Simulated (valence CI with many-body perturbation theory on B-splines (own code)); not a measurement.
## Bh CIII: calculated level list

Level of theory: valence CI with perturbative core correlation (CI+MBPT): three valence electrons over a frozen Dirac-Fock core [He], a basis of 11 s, 11 p, 10 d, 8 f, 5 g, 2 h functions for each j, with the one-electron correlation potential Σ1 (screened to all orders), the two-electron term Σ2, the three-electron term Σ3, Breit, model QED; selected single and double excitations, second order for the rest, scaled by the run's own slope (own B-spline code, finite nucleus).

No measured spectrum was set against this ion. As an estimate, large intervals hold to a few tenths of a per cent, small ones and those within an open d or f shell to about a per cent.

Levels 1 to 45 of 195, with energies above the lowest level, (2s^2 2p1/2) J=1/2. "Leading %" is the weight of the configuration and term that name the level; weights of strongly mixed levels are sums over their largest components and can fall short. In the jj column 3d3/2^4 stands for four electrons in 3d with j = 3/2. Lifetimes count E1, E2, E3, M1 and M2 decay at the calculated energies, and are blank where another channel may lead or the interval is too uncertain; long ones can be off by a factor of two.

```
No.  Configuration  Term    J  E (Ry)  Leading %   Second component  Lifetime              Leading jj
  1         2s2.2p   2P°  1/2     0.0        100                                   2s^2 2p1/2 (100 %)
  2         2s.2p2    4P  1/2    37.6         46     33 % 2s.2p2 2S   17.3 ps      2s 2p1/2^2 (100 %)
  3         2s2.2p   2P°  3/2   652.8         99                       144 fs       2s^2 2p3/2 (99 %)
  4         2s.2p2    4P  3/2   678.1         89      8 % 2s.2p2 2D    109 fs  2s 2p1/2 2p3/2 (100 %)
  5         2s.2p2    2D  5/2   680.9         66     34 % 2s.2p2 4P   7.15 ps  2s 2p1/2 2p3/2 (100 %)
  6         2s.2p2    2D  3/2   691.2         60     40 % 2s.2p2 2P   1.44 fs  2s 2p1/2 2p3/2 (100 %)
  7         2s.2p2    2P  1/2   691.5         67     33 % 2s.2p2 4P   1.38 fs  2s 2p1/2 2p3/2 (100 %)
  8            2p3   2P°  3/2   729.1         50       27 % 2p3 2D°   1.92 fs    2p1/2^2 2p3/2 (99 %)
  9         2s.2p2    4P  5/2  1333.0         66     34 % 2s.2p2 2D   5.76 fs      2s 2p3/2^2 (100 %)
 10         2s.2p2    2S  1/2  1347.0         67     22 % 2s.2p2 4P   1.80 fs      2s 2p3/2^2 (100 %)
 11         2s.2p2    2P  3/2  1347.1         56     33 % 2s.2p2 2D    929 as      2s 2p3/2^2 (100 %)
 12            2p3   4S°  3/2  1374.9         56       44 % 2p3 2D°    943 as   2p1/2 2p3/2^2 (100 %)
 13            2p3   2D°  5/2  1375.9        100                       963 as   2p1/2 2p3/2^2 (100 %)
 14            2p3   2P°  1/2  1383.9        100                       920 as   2p1/2 2p3/2^2 (100 %)
 15         2s2.3s    2S  1/2  1992.0         98                       476 as          2s^2 3s (98 %)
 16         2s2.3p   2P°  1/2  2003.3         96                      10.6 fs       2s^2 3p1/2 (96 %)
 17       2s.2p.3s   4P°  1/2  2015.9         87  12 % 2s.2p.3s 2P°    521 as      2s 2p1/2 3s (99 %)
 18       2s.2p.3s   4P°  3/2  2018.2         56  44 % 2s.2p.3s 2P°    480 as     2s 2p1/2 3s (100 %)
 19       2s.2p.3s   2P°  1/2  2023.4         96                       556 as      2s 2p1/2 3s (98 %)
 20       2s.2p.3p    4D  1/2  2025.0         72   22 % 2s.2p.3p 2P    847 as  2s 2p1/2 3p1/2 (100 %)
 21       2s.2p.3p    4D  3/2  2027.2         38   36 % 2s.2p.3p 2D    327 as  2s 2p1/2 3p1/2 (100 %)
 22            2p3   2P°  3/2  2035.0         50       28 % 2p3 2D°    628 as         2p3/2^3 (100 %)
 23       2s.2p.3p    4P  1/2  2035.2         44   32 % 2s.2p.3p 2S    530 as   2s 2p1/2 3p1/2 (99 %)
 24         2p2.3s    4P  1/2  2059.4         44     32 % 2p2.3s 2S    573 as       2p1/2^2 3s (98 %)
 25         2p2.3p   2P°  1/2  2067.4         48    37 % 2p2.3p 4D°    216 as    2p1/2^2 3p1/2 (98 %)
 26         2s2.3p   2P°  3/2  2196.3         98                      6.64 fs       2s^2 3p3/2 (98 %)
 27         2s2.3d    2D  3/2  2202.6         98                       107 as       2s^2 3d3/2 (98 %)
 28       2s.2p.3p    4P  3/2  2220.1         32   26 % 2s.2p.3p 4D   1.89 fs  2s 2p1/2 3p3/2 (100 %)
 29       2s.2p.3p    2D  5/2  2222.6         43   40 % 2s.2p.3p 4D   7.72 fs  2s 2p1/2 3p3/2 (100 %)
 30       2s.2p.3p    2D  3/2  2223.5         42   26 % 2s.2p.3p 2P    881 as  2s 2p1/2 3p3/2 (100 %)
 31       2s.2p.3p    2P  1/2  2223.8         44   22 % 2s.2p.3p 2S    518 as  2s 2p1/2 3p3/2 (100 %)
 32       2s.2p.3d   4F°  3/2  2225.3         65  15 % 2s.2p.3d 2D°    371 as  2s 2p1/2 3d3/2 (100 %)
 33       2s.2p.3d   2F°  5/2  2227.9         39  35 % 2s.2p.3d 4F°    709 as  2s 2p1/2 3d3/2 (100 %)
 34       2s.2p.3d   2P°  3/2  2229.4         30  26 % 2s.2p.3d 2D°   95.2 as  2s 2p1/2 3d3/2 (100 %)
 35       2s.2p.3d   4D°  1/2  2229.9         51  43 % 2s.2p.3d 2P°   87.4 as  2s 2p1/2 3d3/2 (100 %)
 36         2s2.3d    2D  5/2  2244.6         98                       137 as       2s^2 3d5/2 (98 %)
 37         2p2.3p   2P°  3/2  2261.9         36    18 % 2p2.3p 4D°    761 as    2p1/2^2 3p3/2 (96 %)
 38         2p2.3d    2D  3/2  2266.9         44     31 % 2p2.3d 4F    661 as    2p1/2^2 3d3/2 (98 %)
 39       2s.2p.3d   4P°  5/2  2267.6         32  31 % 2s.2p.3d 4D°    137 as  2s 2p1/2 3d5/2 (100 %)
 40       2s.2p.3d   2F°  7/2  2270.1         43  34 % 2s.2p.3d 4F°    138 as  2s 2p1/2 3d5/2 (100 %)
 41       2s.2p.3d   2F°  5/2  2271.3         43  28 % 2s.2p.3d 2D°    136 as  2s 2p1/2 3d5/2 (100 %)
 42       2s.2p.3d   2P°  3/2  2272.0         39  28 % 2s.2p.3d 2D°    137 as   2s 2p1/2 3d5/2 (98 %)
 43         2p2.3d    2D  5/2  2309.3         38     17 % 2p2.3d 4D    137 as    2p1/2^2 3d5/2 (98 %)
 44         2s2.4s    2S  1/2  2662.1         98                       696 as          2s^2 4s (98 %)
 45         2s2.4p   2P°  1/2  2666.4         98                      1.24 fs       2s^2 4p1/2 (98 %)
```

The ionisation energy to 2s2 1S_0 of the next ion comes out as 46871 eV (NIST: 46900 ± 500 eV (theoretical)). All 195 levels together are meant to be complete up to 3106.2 Ry.

Cost: the run behind this took 99 s of wall time on one thread of Arm Neoverse V1. The host was shared, so the time is rough.
